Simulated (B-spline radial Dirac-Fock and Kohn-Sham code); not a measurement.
**Photoelectron lines of Th at He II (40.81 eV)**

System: the Th atom, configuration [Rn] 6d2 7s2.

Input file task.json (cfg lists n, l and occupation; rrms is the nuclear radius in fm):

```json
{"items": [{
  "Z": 90,
  "q": 0,
  "cfg": [[1, 0, 2], [2, 0, 2], [2, 1, 6], [3, 0, 2], [3, 1, 6], [3, 2, 10], [4, 0, 2], [4, 1, 6], [4, 2, 10], [4, 3, 14], [5, 0, 2], [5, 1, 6], [5, 2, 10], [6, 0, 2], [6, 1, 6], [6, 2, 2], [7, 0, 2]],
  "A": 232,
  "rrms": 5.7848,
  "do": ["binding", "quiet", "photo", "scan"],
  "hv": [21.22, 40.81, 60, 80, 100, 150, 200, 300, 400, 600, 800, 1000, 1253.6, 1486.9, 2000, 2984.4, 4000, 5414.7, 6000, 8047.8, 9251.7, 12000, 15000, 17479.3, 22162.9, 30000, 40000, 59318.2, 80000, 100000, 150000, 200000]
}]}
```

Run with: `python xray_run.py task.json out`

These are calculated numbers from a B-spline atomic structure program; the model is the independent-particle Dirac-Slater model, thresholds from Dirac-Fock. The asymmetry parameter β is from the dipole term alone. Kinetic energies are from the vacuum level. Open shells are spread statistically over j, without multiplet splitting.

The last column is dσ/dΩ = σ/(4π) · [1 + β P₂(cos θ)] at θ = 0° from the polarisation vector of linearly polarised light.

```csv
subshell,electrons,binding (eV),kinetic (eV),σ (kb),β,dσ/dΩ (kb/sr)
6p1/2,2,33.56,7.25,3750,1.89,862
6p3/2,4,25.46,15.35,3210,1.95,753
6d3/2,0.8,5.38,35.43,563,1.04,91.3
6d5/2,1.2,5.05,35.76,717,1.29,131
7s,2,5.41,35.40,45.0,-0.28,2.59
```

Branching ratios of the spin-orbit partners (statistical value in brackets): 6p 0.86 (2.00), 6d 1.27 (1.50).

At such low photon energies correlation between channels can change these cross sections by tens of per cent.
